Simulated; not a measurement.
Coupled-cluster run, `BOC#N`.

```yaml
crystal:
  periodic: [false, false, false]
  atoms:
    - {symbol: B, position_ang: [-0.574029, 0.783201, -0.169706]}
    - {symbol: O, position_ang: [0.332920, 0.121169, 0.635394]}
    - {symbol: C, position_ang: [0.829971, -1.026809, 0.325249]}
    - {symbol: N, position_ang: [1.306083, -2.051179, 0.100199]}
    - {symbol: H, position_ang: [-0.914580, 0.279115, -1.192332]}
    - {symbol: H, position_ang: [-0.938163, 1.830502, 0.254995]}
basis:
  gaussian: {orbitals: def2-SVP}
correlation: {method: ccsd_t}
```

```sh
$ dft run in.yaml --threads 2 --pin off --events-out ev --progress --plain --max-ram 4352MiB
```

Log, shortened:

```
Functional definition: HF
663 factors; integrals over basis functions are off by at most 1.1e-3 eV
mean field evaluation 1: about -5244.9723 eV, gradient 3.6e1 eV
mean field evaluation 2: about -5244.9779 eV, gradient 3.6e1 eV
mean field evaluation 4: about -5248.2585 eV, gradient 3.9e0 eV
mean field evaluation 8: about -5248.3267 eV, gradient 4.7e-1 eV
mean field evaluation 16: about -5248.2512 eV, gradient 3.9e0 eV
mean field -5248.32768354 eV, -192.8724849258 hartree, gradient 1.0e-6 eV, S^2 0.000000; 0 other end points of the search recorded, 0 dependent functions left out
4 core orbitals not correlated: weight in the atoms' cores, before any rotation towards them, 1.000 or more for the frozen orbitals, at most 0.000 for the correlated occupied ones
reference -5248.32768354 eV, -192.8724849258 hartree; 10, 10 occupied and 52, 52 virtual orbitals, 663 factors
second order -14.63150584 eV of doubles, -0.00000000 eV of singles
cycle   1  -14.57582283 eV  change    5.6e-2 eV  update   1.1e-1
cycle   2  -15.05849856 eV  change   -4.8e-1 eV  update   3.2e-2
cycle   3  -15.17823971 eV  change   -1.2e-1 eV  update   1.7e-2
cycle   4  -15.17489776 eV  change    3.3e-3 eV  update   4.8e-3
cycle   5  -15.17610059 eV  change   -1.2e-3 eV  update   2.2e-3
cycle   6  -15.17684014 eV  change   -7.4e-4 eV  update   6.1e-4
cycle   7  -15.17643174 eV  change    4.1e-4 eV  update   2.4e-4
cycle   8  -15.17631807 eV  change    1.1e-4 eV  update   8.7e-5
cycle   9  -15.17630277 eV  change    1.5e-5 eV  update   3.4e-5
cycle  10  -15.17628248 eV  change    2.0e-5 eV  update   9.8e-6
perturbative correction -0.53058496 eV, -0.0194986378 hartree
Total energy: -5264.03455098 eV, -193.4497016578 hartree
```

Run time 1.3 s (2 threads of an Arm Neoverse V1 on a shared host); peak host memory 0.3 GiB.

The correlation energy is -15.707 eV, 3.4 % of it from (T); the T1 diagnostic reads 0.0161.
